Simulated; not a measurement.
Calculated with an electronic-structure code (gas phase, PBE0-D4/def2-TZVP geometries, no zero-point term in ΔE). CCSD(T)/CBS is the MP2 limit (def2-TZVPP, def2-QZVPP) plus CCSD(T) − MP2 in def2-TZVPP, frozen cores. This one scheme is used for every species. Functionals use def2-TZVPP. B3LYP here is the variant with VWN-RPA as its local correlation; programs differ in this. Each species was taken in one conformer, which may not be the lowest.

`NC[SiH]([SiH3])S` + H–F → `FC[SiH]([SiH3])S` + NH₃  (substitution at a C–N bond)

**Question.** Is it downhill or uphill in electronic energy at CCSD(T)/CBS, and by how much? (An estimate is asked.)

**Answer.** The calculation gave: Uphill: ΔE = +7.1 kcal/mol.

**Question.** What do these levels give: r2SCAN-D4, PBE0-D4, ωB97M-V, r2SCAN, PBE0, B3LYP, HF/def2-TZVPP, MP2/def2-TZVPP, SCS-MP2/def2-TZVPP, CCSD(T)/def2-TZVPP, MP2/def2-QZVPP, MP2/CBS(def2)? (Best estimate.)

**Answer.** The calculation gave: r2SCAN-D4 4.3, PBE0-D4 6.4, ωB97M-V 5.1, r2SCAN 4.0, PBE0 5.4, B3LYP 2.5, HF/def2-TZVPP 1.9, MP2/def2-TZVPP 8.7, SCS-MP2/def2-TZVPP 6.6, CCSD(T)/def2-TZVPP 6.6, MP2/def2-QZVPP 9.0, MP2/CBS(def2) 9.2 kcal/mol.

Largest T1 diagnostic among the species: 0.012.

In def2-TZVPP, CCSD(T) changes the Hartree–Fock value by +4.7 kcal/mol (the triples alone add +0.5 kcal/mol) and MP2 changes it by +6.8 kcal/mol. From PBE to PBE0 (25 % exact exchange), in def2-TZVPP and without D4, ΔE moves by +1.1 kcal/mol.

Wall-clock times of runs on species here (2 to 14 atoms): B97M-V/def2-TZVPP single point (3 runs), 0.45 to 13 s each on 2 to 4 threads; PBE0-D4/def2-TZVP relaxation (4 runs), 0.76 to 75 s each on 2 to 4 threads, plus one NVIDIA H100 GPU for one of the runs. They ran on AMD EPYC 7R13 or Arm Neoverse V2 (where recorded). Some hosts and some GPUs were shared, and the program was a development build.
